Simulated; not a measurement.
Species: Re IV. Configuration: [Xe] 4f14 5d4. Method: scalar-relativistic Kohn-Sham, PBE, spin-polarised, spherical densities, finite nucleus; open shells are filled with parallel spins first (spin-orbit coupling, left out, can overturn this in heavy ions); Fermi nuclear charge, rms radius 5.3698 fm; computed with a radial shooting solver on a logarithmic mesh with Libxc functionals.

Local quantities along the radius. ELF = 1/(1 + alpha^2) is the electron localisation function; alpha = (tau - tau_W)/tau_unif compares the Pauli kinetic energy density with that of the uniform gas (summed over spins); 4 pi r^2 rho is in e/bohr. tau is taken from the large components.

r (bohr)	ELF	alpha	4 pi r^2 rho
0.001207	0.999	0.02417	10.86
0.001405	0.999	0.02521	13.60
0.001636	0.999	0.02654	16.94
0.001889	0.999	0.02816	20.74
0.0022	0.999	0.03033	25.53
0.00254	0.999	0.03295	30.85
0.002957	0.999	0.03652	37.35
0.003443	0.998	0.04118	44.76
0.003976	0.998	0.04700	52.54
0.004629	0.997	0.05521	61.40
0.005345	0.996	0.06581	70.13
0.006223	0.993	0.08140	79.29
0.007245	0.989	0.1038	87.80
0.008367	0.982	0.1350	94.65
0.00974	0.967	0.1844	99.93
0.01125	0.938	0.2560	102.6
0.0131	0.878	0.3734	102.6
0.01524	0.765	0.5544	100.1
0.01761	0.610	0.7990	96.36
0.0205	0.448	1.111	92.60
0.02367	0.352	1.357	91.19
0.02756	0.335	1.408	93.93
0.03208	0.404	1.215	102.0
0.03705	0.527	0.9477	113.6
0.04313	0.657	0.7224	126.9
0.04981	0.730	0.6086	136.2
0.05799	0.736	0.5987	138.3
0.06751	0.660	0.7184	131.3
0.07796	0.513	0.9741	119.5
0.09076	0.372	1.299	108.9
0.1057	0.356	1.344	107.4
0.122	0.471	1.060	115.0
0.1421	0.636	0.7561	125.0
0.1641	0.719	0.6254	126.0
0.191	0.685	0.6777	111.9
0.2223	0.495	1.011	88.45
0.2568	0.296	1.543	70.56
0.2989	0.301	1.523	66.11
0.3452	0.499	1.002	72.73
0.4019	0.677	0.6912	78.75
0.4679	0.713	0.6350	73.83
0.5404	0.645	0.7426	59.59
0.6291	0.490	1.021	42.14
0.7265	0.358	1.338	29.59
0.8458	0.350	1.364	22.00
0.9846	0.473	1.056	17.84
1.137	0.599	0.8190	14.57
1.324	0.640	0.7494	10.86
1.529	0.593	0.8285	7.424
1.78	0.478	1.044	4.466
2.072	0.336	1.407	2.428
2.393	0.208	1.949	1.240
2.786	0.104	2.933	0.5439
3.217	0.042	4.747	0.2172
3.745	0.012	9.075	0.06793
4.36	0.002	20.89	0.01635
5.035	0.000	56.55	0.003151
5.862	0.000	207.4	0.0003838

On this mesh the ELF has minima near r = 0.028, 0.11, 0.26, 0.85 bohr, which separate the shells, and maxima near 0.058 (0.74), 0.16 (0.72), 0.47 (0.71), 1.3 (0.64).

Time and hardware: the run behind this took 0.41 s of wall time on one thread (processor not recorded).
